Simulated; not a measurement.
input.yaml

```yaml
crystal:
  periodic: [false, false, false]
  atoms:
    - { symbol: Mo, position_ang: [0.0, 0.0, 0.0] }
    - { symbol: F, position_ang: [0.0, 0.0, 2.12] }
    - { symbol: Cl, position_ang: [2.31, 0.0, 0.0] }
    - { symbol: Cl, position_ang: [0.0, 2.31, 0.0] }
    - { symbol: Cl, position_ang: [-2.31, 0.0, 0.0] }
    - { symbol: Cl, position_ang: [0.0, -2.31, 0.0] }
    - { symbol: Cl, position_ang: [0.0, 0.0, -2.31] }
    - { symbol: O, position_ang: [1.4195, 1.4788, 0.6811] }
    - { symbol: H, position_ang: [2.1501, 1.0257, 1.2113] }
    - { symbol: H, position_ang: [0.8521, 0.8877, 1.806] }
basis:
  gaussian: { orbitals: def2-SVP }
hamiltonian:
  xc: hf
relax:
  f_tol: 0.15
  max_steps: 25
  restrain:
    - { distance: [0, 7], at: 3.06, k: 30.0 }
    - { distance: [9, 1], at: 2.12, k: 30.0 }
    - { distance: [0, 1], at: 1.77, k: 30.0 }
    - { distance: [9, 7], at: 1.01, k: 30.0 }
```

Command:

```bash
$ dft run input.yaml --threads 4 --pin off --max-ram 5120MiB --backend cpu --events-out ev --progress --plain --runs-dir out
```

Hardware: 4 threads of Arm Neoverse V1, with other jobs on the host.

**Question.** Roughly how long does this run take, and how much memory?

**Answer.** 2.4 min, with a peak of 0.66 GiB, for 18 ionic steps.
